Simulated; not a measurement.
Reactions of `BC(B)O[SiH3]`.

Computed with an electronic-structure code on PBE0-D4/def2-TZVP structures; ΔE is electronic, products minus reactants. CCSD(T)/CBS adds triple-zeta CCSD(T) − MP2 to the extrapolated MP2 energy (def2 sets, frozen cores). This one scheme is used for every species. DFT in def2-TZVPP. For As outer-core shells are correlated without core-valence functions, which leaves a few kJ/mol of doubt a bond. Scalar relativity is left out up to krypton. One conformer a species, not always the lowest.

```csv
reaction,CCSD(T)/CBS(def2) (kJ/mol)
`BC(B)O[SiH3]` + `OB[SiH2][AlH2]` → `BOB[SiH2][AlH2]` + `BCO[SiH3]`,-97
`BC(B)O[SiH3]` + `C=C[SiH2]N` → `BN[SiH2]C=C` + `BCO[SiH3]`,?
`BC(B)O[SiH3]` + `B[SiH2]O` → `BO[SiH2]B` + `BCO[SiH3]`,-125
`BC(B)O[SiH3]` + `N[AsH2]` → `B[AsH]N` + `BCO[SiH3]`,-4
`BC(B)O[SiH3]` + `B1CN1` → `BB1CN1` + `BCO[SiH3]`,17
`BC(B)O[SiH3]` + `SBS` → `BSBS` + `BCO[SiH3]`,?
`BC(B)O[SiH3]` + `[NH2][AlH][OH]` → `B[O][AlH][NH2]` + `BCO[SiH3]`,?
`BC(B)O[SiH3]` + HCl → `BCl` + `BCO[SiH3]`,-79
`BC(B)O[SiH3]` + CH₃OH → `BOC` + `BCO[SiH3]`,-134
```

Problem. Fill in the missing values. (An estimate is asked.)

Solution. The program gave: `BC(B)O[SiH3]` + `C=C[SiH2]N` → `BN[SiH2]C=C` + `BCO[SiH3]`: -126.2 kJ/mol; `BC(B)O[SiH3]` + `SBS` → `BSBS` + `BCO[SiH3]`: -62.6 kJ/mol; `BC(B)O[SiH3]` + `[NH2][AlH][OH]` → `B[O][AlH][NH2]` + `BCO[SiH3]`: -125.4 kJ/mol.

Largest T1 diagnostic: 0.017, for `BOB[SiH2][AlH2]`.

Wall-clock times of runs on species here (2 to 13 atoms): PBE0-D4/def2-TZVPP single point (20 runs), 0.2 to 6.5 s each; PBE0-D4/def2-TZVP vibrational analysis (19 runs), 1.5 s to 5.3 min each. They ran on 2 to 4 threads of various AMD EPYC, Arm Neoverse and Intel Xeon processors (where recorded). Some hosts were shared, so the times are rough. The program was a development build.
